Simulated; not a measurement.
Po52+, 32 electrons, occupied as [Ar] 3d10 4s1.75 4p2.25 (fractional occupations, a model configuration). All-electron calculation, scalar-relativistic Kohn-Sham, PBE, spin-unpolarised, spherical densities, finite nucleus; Fermi nuclear charge, rms radius 5.5628 fm. Program: a radial shooting solver on a logarithmic mesh with Libxc functionals.

Normalised radial functions P(r) = r R(r), r in bohr:

r	3s	3d
0.0008561	0.3973	0.0000
0.001217	0.5063	0.0001
0.001745	0.6377	0.0003
0.002481	0.7796	0.0008
0.003556	0.9214	0.0020
0.005056	1.0233	0.0052
0.007247	1.0301	0.0135
0.01039	0.8515	0.0344
0.01477	0.4102	0.0834
0.02117	-0.3348	0.1977
0.0301	-1.1745	0.4322
0.04315	-1.6440	0.8768
0.06135	-1.0739	1.5426
0.08794	0.6891	2.2970
0.126	2.4682	2.6665
0.1792	2.6325	2.2167
0.2569	1.3452	1.1502
0.3653	0.3084	0.3196
0.5236	0.0226	0.0338
0.7444	0.0004	0.0010
1.067	0.0000	0.0000

3s: eigenvalue -6790.9 eV, 2 radial nodes at r = 0.0183, 0.0778 bohr, <r> = 0.166 bohr, 90 % of the charge inside 0.243 bohr. 3d: eigenvalue -5411.7 eV, 0 radial nodes, <r> = 0.151 bohr, 90 % of the charge inside 0.232 bohr.

The calculation behind this took 0.1 s of wall time on one thread (processor not recorded).
